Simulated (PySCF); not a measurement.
Pt(Cp)(Me)2 (C₇H₁₁Pt), SMILES [CH3][Pt+2][CH3].c1ccc[cH-]1 (of its parts, which are bonded in the computed structure), charge +1, multiplicity 1. Atoms are numbered in the order given.

```xyz
19

Pt    -0.3177     0.1182     0.0000
C      1.5780    -0.5487     1.1879
C      1.1769    -1.3210     0.0000
C      1.5780    -0.5487    -1.1879
C      1.9898     0.6950    -0.7362
C      1.9898     0.6950     0.7362
H      1.4812    -0.8799     2.2228
H      0.8837    -2.3744     0.0000
H      1.4812    -0.8799    -2.2228
H      2.2660     1.5480    -1.3598
H      2.2660     1.5480     1.3598
C     -1.7737    -0.1161     1.4007
H     -1.3237    -0.3291     2.3801
H     -2.2427     0.8892     1.4107
H     -2.5294    -0.8671     1.1396
C     -1.7737    -0.1161    -1.4007
H     -2.2427     0.8892    -1.4107
H     -1.3237    -0.3291    -2.3801
H     -2.5294    -0.8671    -1.1396
```
Charge +1, spin multiplicity 1.

Coordinates come from a r2SCAN-D4/def2-SVP optimisation. The spin state was assumed, not searched. The isomer is the one that the SMILES or the coordinates give; other isomers of the formula were not compared. The def2 effective core potentials stand for the cores of Pt; spin–orbit coupling is left out.

All values below come from M06-2X/def2-SVP run with PySCF.

ESP charges are fitted to the potential on shells at 1.4 to 2.0 van der Waals radii. Atomic charges (e):

| atom | Mulliken | ESP fit | Löwdin |
|---|---|---|---|
| Pt1 | 0.19 | 0.41 | ? |
| C2 | 0.04 | -0.17 | 0.03 |
| C3 | -0.16 | 0.13 | 0.12 |
| C4 | 0.04 | -0.17 | 0.03 |
| C5 | 0.00 | -0.02 | 0.06 |
| C6 | 0.00 | -0.02 | 0.06 |
| H7 | 0.12 | 0.19 | ? |
| H8 | 0.14 | 0.14 | ? |
| H9 | 0.12 | 0.19 | ? |
| H10 | 0.12 | 0.16 | ? |
| H11 | 0.12 | 0.16 | ? |
| C12 | -0.26 | -0.73 | ? |
| H13 | 0.12 | 0.21 | 0.07 |
| H14 | 0.14 | 0.27 | 0.08 |
| H15 | 0.12 | 0.24 | 0.07 |
| C16 | -0.26 | -0.73 | ? |
| H17 | 0.14 | 0.27 | 0.08 |
| H18 | 0.12 | 0.21 | 0.07 |
| H19 | 0.12 | 0.24 | 0.07 |

**Question.** What belongs in the gaps? (The exact figures need the calculation; the answer reports its results.)

**Answer.** 
- Pt1, Löwdin: -0.02
- H7, Löwdin: 0.08
- H8, Löwdin: 0.09
- H9, Löwdin: 0.08
- H10, Löwdin: 0.08
- H11, Löwdin: 0.08
- C12, Löwdin: -0.07
- C16, Löwdin: -0.07
